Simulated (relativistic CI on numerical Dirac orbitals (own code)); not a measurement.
Calculated at this level of theory: Dirac-Coulomb-Breit CI, separate exchange-only KLI orbitals for each configuration, model QED, unscaled Slater integrals (own radial code, finite nucleus).

Configurations in the expansion (outside the closed core [Ar] 3d10): 4s²4p⁶4d¹⁰4f¹², 4s²4p⁶4d⁹4f¹³, 4s²4p⁶4d¹⁰4f¹¹5s, 4s²4p⁶4d⁸4f¹⁴, 4s²4p⁶4d¹⁰4f¹⁰5s², 4s²4p⁵4d¹⁰4f¹³, 4s²4p⁶4d¹⁰4f¹¹5p, 4s²4p⁶4d¹⁰4f¹⁰5s5p, 4s²4p⁶4d⁹4f¹²5s, 4s²4p⁶4d¹⁰4f¹¹5d, 4s²4p⁶4d⁹4f¹¹5s², 4s²4p⁴4d¹⁰4f¹⁴, 4s²4p⁶4d⁸4f¹³5s, 4s²4p⁶4d¹⁰4f¹⁰5s5d, 4s²4p⁶4d¹⁰4f¹⁰5p², 4s4p⁶4d¹⁰4f¹³, 4s²4p⁶4d⁹4f¹²5p, 4s²4p⁶4d¹⁰4f¹¹5f, 4s²4p⁵4d⁹4f¹⁴, 4s²4p⁶4d¹⁰4f¹¹6s, 4s²4p⁶4d¹⁰4f¹¹5g, 4s²4p⁶4d⁸4f¹³5d, 4s²4p⁵4d¹⁰4f¹¹5s², 4s²4p⁵4d¹⁰4f¹²5s, 4p⁶4d¹⁰4f¹⁴, 4s²4p⁶4d¹⁰4f¹¹6d, 4s4p⁶4d⁹4f¹⁴, 4s²4p⁶4d¹⁰4f¹¹7s, 4s²4p⁴4d¹⁰4f¹³5s, 4s4p⁵4d¹⁰4f¹⁴, 4s²4p⁴4d¹⁰4f¹³5p, 4p⁶4d¹⁰4f¹³5s. Levels of other configurations are missing.

At this charge energies of transitions that change n are usually good to better than 1 %, and those within a shell (Δn = 0) to a few per cent.

Outline of the computed level scheme of Cn LV. Lowest level of each configuration: 4s²4p⁶4d¹⁰4f¹² ³H6 at 0.000 eV; 4s²4p⁶4d¹⁰4f¹¹5s ⁵I°8 at 447.131 eV.

Some strong electric-dipole decays among the lowest 45 levels: 4s²4p⁶4d¹⁰4f¹¹5s ³D°1 → 4s²4p⁶4d¹⁰4f¹² ¹D2 (1.1e+08 s⁻¹); 4s²4p⁶4d¹⁰4f¹¹5s ³D°1 → 4s²4p⁶4d¹⁰4f¹² ³P0 (6.0e+07 s⁻¹); 4s²4p⁶4d¹⁰4f¹¹5s ¹F°3 → 4s²4p⁶4d¹⁰4f¹² ¹D2 (5.5e+07 s⁻¹); 4s²4p⁶4d¹⁰4f¹¹5s ³P°2 → 4s²4p⁶4d¹⁰4f¹² ¹D2 (5.3e+07 s⁻¹); 4s²4p⁶4d¹⁰4f¹¹5s ³I°6 → 4s²4p⁶4d¹⁰4f¹² ³H5 (3.5e+07 s⁻¹); 4s²4p⁶4d¹⁰4f¹¹5s ³G°5 → 4s²4p⁶4d¹⁰4f¹² ³F4 (2.6e+07 s⁻¹); 4s²4p⁶4d¹⁰4f¹¹5s ³H°6 → 4s²4p⁶4d¹⁰4f¹² ³H6 (2.5e+07 s⁻¹); 4s²4p⁶4d¹⁰4f¹¹5s ³D°3 → 4s²4p⁶4d¹⁰4f¹² ³F4 (2.0e+07 s⁻¹).

LS names give the leading component of a level, which can be under half, so a name can repeat, a term be missing and a line seem to break the LS rules.

The run behind this took 15 s (wall time) on one thread (processor not recorded).
